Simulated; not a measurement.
Reaction (cleavage of the Si–Al bond): `[CH3][Al]([OH])[SiH2]O` + `[NH2][ZnH]` → `O[SiH2][NH][ZnH]` + `[CH3][AlH][OH]`

Program: an electronic-structure code. Geometries: PBE0-D4/def2-TZVP. ΔE: electronic, gas phase. CBS: MP2 limit from def2 TZ/QZ plus the TZ coupled-cluster correction, frozen cores. Functionals use def2-TZVPP. B3LYP here is the variant with VWN-RPA as its local correlation; programs differ in this. Scalar relativity is left out up to krypton. One conformer a species, not always the lowest.

```csv
level,ΔE (kJ/mol),difference from CCSD(T)/CBS
PBE-D4,-77.3,26.6
r2SCAN-D4,-99.9,4.0
PBE0-D4,-89.0,14.9
B3LYP-D4,-97.8,6.1
ωB97X-V,-101.7,2.2
ωB97M-V,-109.7,-5.8
B2PLYP,-102.5,1.4
PBE,-74.8,29.1
r2SCAN,-99.7,4.2
PBE0,-87.3,16.6
B3LYP,-93.6,10.3
HF/def2-TZVPP,-121.4,-17.5
MP2/def2-TZVPP,-112.4,-8.5
SCS-MP2/def2-TZVPP,-112.6,-8.7
CCSD/def2-TZVPP,-107.0,-3.1
CCSD(T)/def2-TZVPP,-105.2,-1.3
HF/def2-QZVPP,-122.0,-18.1
MP2/def2-QZVPP,-111.9,-8.0
SCS-MP2/def2-QZVPP,-111.9,-8.0
HF/CBS(def2),-122.0,-18.1
MP2/CBS(def2),-111.1,-7.2
CCSD/CBS(def2),-105.6,-1.7
CCSD(T)/CBS,-103.9,0
```

Largest T1 diagnostic among the species: 0.016.

In def2-TZVPP, CCSD(T) changes the Hartree–Fock value by +16.1 kJ/mol (the triples alone add +1.7 kJ/mol) and MP2 by +8.9 kJ/mol. From PBE to PBE0 (25 % exact exchange), in def2-TZVPP and without D4, ΔE moves by −12.5 kJ/mol.

Wall times of runs on species here (5 to 12 atoms): PBE-D4/def2-TZVPP single point (4 runs), 1.3 to 3.1 s each; CCSD(T)/def2-TZVPP single point (2 runs), 38 s to 2.3 min each. They ran on 2 to 4 threads of Arm Neoverse V1 or Intel Xeon Platinum 8375C (where recorded). Some hosts were shared, so the times are rough. The program was a development build.
